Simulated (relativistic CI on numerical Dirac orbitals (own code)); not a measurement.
## Calculated levels, Ra XXXIV

Calculated at this level of theory: Dirac-Coulomb-Breit CI, orbitals from a KLI potential per configuration, QED by a radiative potential, unscaled Slater integrals (own radial code, finite nucleus).

Configuration list (outside the closed core [Ar] 3d10): 4s²4p⁶4d¹⁰4f⁹, 4s²4p⁶4d⁹4f¹⁰, 4s²4p⁶4d¹⁰4f⁸5s, 4s²4p⁶4d⁸4f¹¹, 4s²4p⁶4d¹⁰4f⁷5s², 4s²4p⁶4d¹⁰4f⁸5p, 4s²4p⁵4d¹⁰4f¹⁰, 4s²4p⁶4d¹⁰4f⁸5d, 4s4p⁶4d¹⁰4f¹⁰, 4p⁶4d¹⁰4f¹¹, 4s4p⁵4d¹⁰4f¹¹. Levels of other configurations are missing.

The lowest level is 4s²4p⁶4d¹⁰4f⁹ ⁶H°15/2, with 52 % of that term; Hund's rules for 4s²4p⁶4d¹⁰4f⁹ give ⁶H° with J = 15/2, in agreement.

```csv
No.,Configuration,Term,J,E (eV),%,Next component (%),jj configuration (%)
1,4s²4p⁶4d¹⁰4f⁹,⁶H°,15/2,0.0000,52,33 ⁴I°,4f7/2^3 (79)
2,4s²4p⁶4d¹⁰4f⁹,⁴F°,9/2,3.3390,42,16 ⁴G°,4f7/2^3 (85)
3,4s²4p⁶4d¹⁰4f⁹,⁴G°,11/2,4.0960,40,27 ⁶F°,4f7/2^3 (75)
4,4s²4p⁶4d¹⁰4f⁹,⁴D°,3/2,6.2861,29,26 ²P°,4f7/2^3 (89)
5,4s²4p⁶4d¹⁰4f⁹,⁶H°,13/2,7.0286,72,20 ⁴I°,4f5/2^5 4f7/2^4 (83)
6,4s²4p⁶4d¹⁰4f⁹,⁶F°,11/2,9.1844,43,24 ⁶H°,4f5/2^5 4f7/2^4 (79)
7,4s²4p⁶4d¹⁰4f⁹,²D°,5/2,9.3915,23,19 ²F°,4f7/2^3 (68)
8,4s²4p⁶4d¹⁰4f⁹,⁶F°,7/2,9.4336,31,20 ²F°,4f7/2^3 (43)
9,4s²4p⁶4d¹⁰4f⁹,⁶H°,15/2,9.6099,30,24 ²K°,4f5/2^5 4f7/2^4 (72)
10,4s²4p⁶4d¹⁰4f⁹,⁶H°,9/2,9.9784,31,27 ⁶F°,4f5/2^5 4f7/2^4 (81)
11,4s²4p⁶4d¹⁰4f⁹,⁴G°,7/2,10.0771,28,24 ⁴F°,4f5/2^5 4f7/2^4 (82)
12,4s²4p⁶4d¹⁰4f⁹,⁴D°,1/2,11.8644,48,36 ⁶F°,4f5/2^5 4f7/2^4 (89)
13,4s²4p⁶4d¹⁰4f⁹,⁶F°,5/2,12.0255,42,31 ⁴D°,4f5/2^5 4f7/2^4 (79)
14,4s²4p⁶4d¹⁰4f⁹,⁴K°,17/2,12.4654,48,24 ⁴L°,4f5/2^5 4f7/2^4 (99)
15,4s²4p⁶4d¹⁰4f⁹,⁴M°,21/2,13.1046,67,29 ²N°,4f5/2^5 4f7/2^4 (92)
16,4s²4p⁶4d¹⁰4f⁹,⁴L°,19/2,13.3406,53,22 ⁴M°,4f5/2^5 4f7/2^4 (95)
17,4s²4p⁶4d¹⁰4f⁹,⁴P°,5/2,14.2882,27,26 ⁶H°,4f5/2^5 4f7/2^4 (67)
18,4s²4p⁶4d¹⁰4f⁹,⁴H°,13/2,14.5023,27,21 ⁴I°,4f5/2^5 4f7/2^4 (86)
19,4s²4p⁶4d¹⁰4f⁹,²H°,11/2,15.1002,24,20 ²I°,4f5/2^5 4f7/2^4 (68)
20,4s²4p⁶4d¹⁰4f⁹,²H°,9/2,15.1975,24,17 ²G°,4f5/2^5 4f7/2^4 (69)
21,4s²4p⁶4d¹⁰4f⁹,⁴P°,3/2,15.5598,32,18 ⁶F°,4f5/2^5 4f7/2^4 (79)
22,4s²4p⁶4d¹⁰4f⁹,⁴D°,7/2,15.8793,30,30 ⁶P°,4f5/2^5 4f7/2^4 (55)
23,4s²4p⁶4d¹⁰4f⁹,⁶H°,11/2,16.1596,44,26 ⁴G°,4f5/2^4 4f7/2^5 (71)
24,4s²4p⁶4d¹⁰4f⁹,²K°,15/2,16.7213,31,22 ⁴K°,4f5/2^5 4f7/2^4 (87)
25,4s²4p⁶4d¹⁰4f⁹,²H°,9/2,17.0289,32,26 ⁴I°,4f5/2^5 4f7/2^4 (84)
26,4s²4p⁶4d¹⁰4f⁹,⁴F°,9/2,17.5165,31,29 ⁶F°,4f5/2^4 4f7/2^5 (77)
27,4s²4p⁶4d¹⁰4f⁹,⁴F°,3/2,17.6777,49,28 ²D°,4f5/2^5 4f7/2^4 (77)
28,4s²4p⁶4d¹⁰4f⁹,⁴G°,7/2,17.7116,36,20 ²F°,4f5/2^5 4f7/2^4 (80)
29,4s²4p⁶4d¹⁰4f⁹,⁴F°,5/2,18.0256,30,27 ⁴G°,4f5/2^5 4f7/2^4 (84)
30,4s²4p⁶4d¹⁰4f⁹,⁴H°,11/2,18.7477,31,28 ⁴G°,4f5/2^5 4f7/2^4 (62)
```

Energies count from the lowest computed level; ° marks odd parity. Filled j subshells are mostly left out of the jj labels.

The mean weight of the leading LS term, summed over parents, in these 30 levels is 38 %, and that of the leading jj configuration (from the same eigenvectors) 78 %, so jj coupling describes them better and the LS labels are nominal.

At this charge energies of transitions that change n are usually good to better than 1 %, and those within a shell (Δn = 0) to a few per cent. Terms inside the open d or f shell come out 10 to 20 % too wide with unscaled integrals.

LS names give the leading component of a level, which can be under half, so a name can repeat, a term be missing and a line seem to break the LS rules.

The calculation behind this needed 14 s (wall time) on one thread (processor not recorded).
